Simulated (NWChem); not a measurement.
System: AlH$_{3}$OF$_{2}$; SMILES of its parts O.[F][AlH][F]

NWChem input:

```
start job
memory heap 200 mb stack 900 mb global 1100 mb
geometry units angstroms
  Al    -0.242658    -0.503040     0.000000
  H     -0.488271    -2.064700     0.000000
  F     -0.473584     0.382840    -1.428837
  F     -0.473584     0.382840     1.428837
  O      1.720492    -0.072455     0.000000
  H      1.794736     0.518767    -0.781543
  H      1.794736     0.518767     0.781543
end
basis spherical
  * library def2-svp
end
dft
  xc slater vwn_5
  iterations 150
end
driver
  maxiter 120
end
task dft optimize
task dft freq
```

Parts of the log:

```
             Northwest Computational Chemistry Package (NWChem) 7.3.0
             --------------------------------------------------------

 CS  symmetry detected

                             Geometry "geometry" -> ""
                             -------------------------

 Output coordinates in angstroms (scale by  1.889725989 to convert to a.u.)

  No.       Tag          Charge          X              Y              Z
 ---- ---------------- ---------- -------------- -------------- --------------
    1 Al                  13.0000    -0.33911850    -0.49287825     0.00000000
    2 H                    1.0000    -0.49706481    -2.06582474     0.00000000
    3 F                    9.0000    -0.61919627     0.37871032     1.42883700
    4 F                    9.0000    -0.61919627     0.37871032    -1.42883700
    5 O                    8.0000     1.59689702     0.04675614     0.00000000
    6 H                    1.0000     1.63798097     0.64120356     0.78154300
    7 H                    1.0000     1.63798097     0.64120356    -0.78154300

 Effective nuclear repulsion energy (a.u.)     175.1602351343

      Symmetry information
      --------------------

 Group name             Cs
 Group number              2
 Group order               2
 No. of unique centers     5

                                Z-matrix (autoz)
                                --------

 Units are Angstrom for bonds and degrees for angles

[...]

      ----------------------
      Optimization converged
      ----------------------

  Step       Energy      Delta E   Gmax     Grms     Xrms     Xmax
  ---- ---------------- -------- -------- -------- -------- --------
@    8    -516.15137429 -8.6D-08  0.00004  0.00001  0.00034  0.00088
                                     ok       ok       ok       ok

                                Z-matrix (autoz)
                                --------

 Units are Angstrom for bonds and degrees for angles

[...]

 Rotational Constants
 --------------------
 A=   0.223084 cm-1  (  0.320961 K)
 B=   0.178779 cm-1  (  0.257217 K)
 C=   0.125356 cm-1  (  0.180355 K)

 Temperature                      =   298.15K
 frequency scaling parameter      =   1.0000

 Zero-Point correction to Energy  =   23.110 kcal/mol  (  0.036829 au)
 Thermal correction to Energy     =   26.887 kcal/mol  (  0.042847 au)
 Thermal correction to Enthalpy   =   27.479 kcal/mol  (  0.043791 au)

 Total Entropy                    =   76.707 cal/mol-K
   - Translational                =   39.181 cal/mol-K (mol. weight =  83.9967)
   - Rotational                   =   25.271 cal/mol-K (symmetry #  =        1)
   - Vibrational                  =   12.256 cal/mol-K

 Cv (constant volume heat capacity) =   19.596 cal/mol-K
   - Translational                  =    2.979 cal/mol-K
   - Rotational                     =    2.979 cal/mol-K
   - Vibrational                    =   13.637 cal/mol-K

[normal modes left out]

 ----------------------------------------------------------------------------
 Normal Eigenvalue ||           Projected Infra Red Intensities
  Mode   [cm**-1]  || [atomic units] [(debye/angs)**2] [(KM/mol)] [arbitrary]
 ------ ---------- || -------------- ----------------- ---------- -----------
    1       -0.000 ||    0.002223           0.051         2.167       0.289
    2       -0.000 ||    0.000902           0.021         0.879       0.117
    3        0.000 ||    0.000879           0.020         0.857       0.114
    4        0.000 ||    0.000402           0.009         0.392       0.052
    5        0.000 ||    0.000952           0.022         0.928       0.124
    6        0.000 ||    0.004013           0.093         3.912       0.522
    7       56.303 ||    0.000052           0.001         0.050       0.007
    8      208.235 ||    0.077344           1.784        75.398      10.066
    9      243.602 ||    0.086232           1.989        84.064      11.223
   10      380.022 ||    0.069712           1.608        67.958       9.073
   11      467.191 ||    0.016481           0.380        16.067       2.145
   12      567.712 ||    0.145959           3.367       142.288      18.996
   13      604.109 ||    0.071806           1.657        70.000       9.345
   14      632.637 ||    0.333751           7.700       325.357      43.437
   15      684.531 ||    0.015635           0.361        15.242       2.035
   16      767.109 ||    0.127764           2.948       124.550      16.628
   17      904.472 ||    0.162969           3.760       158.870      21.210
   18     1520.002 ||    0.084146           1.941        82.030      10.951
   19     1962.651 ||    0.120911           2.790       117.870      15.736
   20     3545.151 ||    0.069316           1.599        67.573       9.021
   21     3629.885 ||    0.222102           5.124       216.516      28.906
 ----------------------------------------------------------------------------
```

Level: LDA (Slater exchange, VWN5)/def2-SVP.
